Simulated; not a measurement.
Reactions of C5H15FN2SeTi (`C[Se][Ti]([F])([N](C)C)[N](C)C`).

Computed with an electronic-structure code on PBE0-D4/def2-TZVP structures; ΔE is electronic, products minus reactants. CCSD(T)/CBS adds triple-zeta CCSD(T) − MP2 to the extrapolated MP2 energy (def2 sets, frozen cores). This one scheme is used for every species. For Ge, Se, Ti outer-core shells are correlated without core-valence functions, which leaves a few kJ/mol of doubt a bond. Scalar relativity is left out up to krypton. Each species was taken in one conformer, which may not be the lowest.

Task: Order these by ΔE at CCSD(T)/CBS, lowest first. (Best estimate.)
A. `C[Se][Ti]([F])([N](C)C)[N](C)C` + `BN` → `B[Se]C` + `C[N](C)[Ti]([NH2])([F])[N](C)C`
B. `C[Se][Ti]([F])([N](C)C)[N](C)C` + `[NH2][GeH2][OH]` → `C[Se][GeH2][OH]` + `C[N](C)[Ti]([NH2])([F])[N](C)C`
C. `C[Se][Ti]([F])([N](C)C)[N](C)C` + NH₃ → `C[N](C)[Ti]([NH2])([F])[N](C)C` + `C[SeH]`
D. `C[Se][Ti]([F])([N](C)C)[N](C)C` + `NCN` → `C[Se]CN` + `C[N](C)[Ti]([NH2])([F])[N](C)C`
E. `C[Se][Ti]([F])([N](C)C)[N](C)C` + `NB1CO1` → `C[Se]B1CO1` + `C[N](C)[Ti]([NH2])([F])[N](C)C`

Result: B (-0.7 kcal/mol), D (+5.7 kcal/mol), C (+13.7 kcal/mol), E (+21.2 kcal/mol), A (+23.5 kcal/mol).

Largest T1 diagnostic: 0.022, for `C[N](C)[Ti]([NH2])([F])[N](C)C`.

Wall times of runs on species here: PBE0-D4/def2-TZVP vibrational analysis (7 runs), 7.5 s to 3.3 min each. They ran on 2 threads of AMD EPYC 7R13 or Arm Neoverse V1 (where recorded). Some shared hosts; development build.
